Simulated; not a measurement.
Values are calculated unless marked as measured or tabulated.
Kinetic energies: the exact non-interacting value of the Kohn-Sham orbitals and orbital-free approximations, as 100 (|E| - |E exact|)/|E exact|, negative where the magnitude is too small. Species: Bi [Hg] 6p3; Hs+ [Rn] 5f14 6d5 7s2; Cr [Ar] 3d5 4s1. Level of theory: non-relativistic Kohn-Sham, exchange-only PBE, spin-polarised, spherical densities, point nucleus (a radial shooting solver on a logarithmic mesh with Libxc functionals). Every spin shell is full or empty, so the densities are truly spherical. Functionals are evaluated on that one density, not self-consistently.

functional,Bi,Hs+,Cr
exact (hartree),20094.2,37551.8,1043.25
Thomas-Fermi,-4.55,-4.18,-6.71
von Weizsacker,-65.04,-68.01,-46.58
TF + vW,+30.41,+27.81,+46.71
TF + vW/9,-0.67,-0.62,-0.78
TF + vW/5,+2.44,+2.22,+3.97
LC94,+0.03,+0.04,-0.03
APBEK,+0.05,+0.06,+0.08
Perdew 92,-0.66,-0.62,-0.76
Thakkar,-0.78,-0.85,-0.38
Pearson,-0.82,-0.74,-1.37
LKT,+15.70,+14.23,+25.84
PG1,+12.23,+11.06,+20.63
DePristo-Kress,-0.19,-0.19,-0.09
Ernzerhof,-0.46,-0.44,-0.31

Run times: 3 timed runs behind this took 0.15 to 0.33 s of wall time each, on one thread (processor not recorded).
